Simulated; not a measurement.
Reactions of disilane (`[SiH3][SiH3]`).

Calculated with an electronic-structure code (gas phase, PBE0-D4/def2-TZVP geometries, no zero-point term in ΔE). CBS: MP2 limit from def2 TZ/QZ plus the TZ coupled-cluster correction, frozen cores. This one scheme is used for every species. DFT in def2-TZVPP. def2 core potentials past Kr. For Br, In, Mg, Se outer-core shells are correlated without core-valence functions, which leaves a few kJ/mol of doubt a bond. Scalar relativity is left out up to krypton. Each species was taken in one conformer, which may not be the lowest.

```csv
reaction,ωB97X-V (kcal/mol),PBE0-D4 (kcal/mol),B2PLYP (kcal/mol)
`[SiH3][SiH3]` + `CC[SeH]` → `CC[Se][SiH3]` + SiH₄,-12.8,-12.0,-13.7
`[SiH3][SiH3]` + `N[SiH](F)Br` → `F[SiH](Br)N[SiH3]` + SiH₄,-11.7,-9.0,-12.8
`[SiH3][SiH3]` + `[OH][Al]([OH])[SH]` → `[OH][Al]([SH])[O][SiH3]` + SiH₄,-25.6,-22.0,-27.4
`[SiH3][SiH3]` + `C[O][Mg][OH]` → `C[O][Mg][O][SiH3]` + SiH₄,-28.1,-24.6,-30.1
`[SiH3][SiH3]` + `CB(O)S` → `CB(S)O[SiH3]` + SiH₄,-19.0,-15.6,-20.7
`[SiH3][SiH3]` + `O[Si]Br` → `[SiH3]O[Si]Br` + SiH₄,-22.1,-18.6,-23.8
`[SiH3][SiH3]` + `[OH][Mg][SH]` → `[SiH3][O][Mg][SH]` + SiH₄,-27.6,-24.2,-29.7
`[SiH3][SiH3]` + `[NH2][Al]([OH])[SH]` → `[NH2][Al]([SH])[O][SiH3]` + SiH₄,-26.0,-22.4,-27.7
`[SiH3][SiH3]` + `F[CH]([AlH2])[SiH3]` → `F[CH]([SiH3])[AlH][SiH3]` + SiH₄,-1.3,-2.0,-1.3
`[SiH3][SiH3]` + `[NH2][InH][OH]` → `[OH][InH][NH][SiH3]` + SiH₄,-13.2,-10.4,-14.5
```

Question: Give the CCSD(T)/CBS values in the same order. (Estimate.)

Answer: the program gave: -14.1, -12.6, -26.1, -29.6, -20.0, -23.2, -29.0, -26.5, -1.8, -14.3 kcal/mol.

Largest T1 diagnostic: 0.016, for `[NH2][InH][OH]`.

Wall-clock times of runs on species here (4 to 13 atoms): PBE0-D4/def2-TZVPP single point (22 runs), 0.45 to 9.6 s each; PBE0-D4/def2-TZVP vibrational analysis (19 runs), 9 s to 3.2 min each. They ran on 2 to 4 threads of various AMD EPYC, Arm Neoverse and Intel Xeon processors (where recorded). Some hosts were shared with other jobs. The program was a development build.
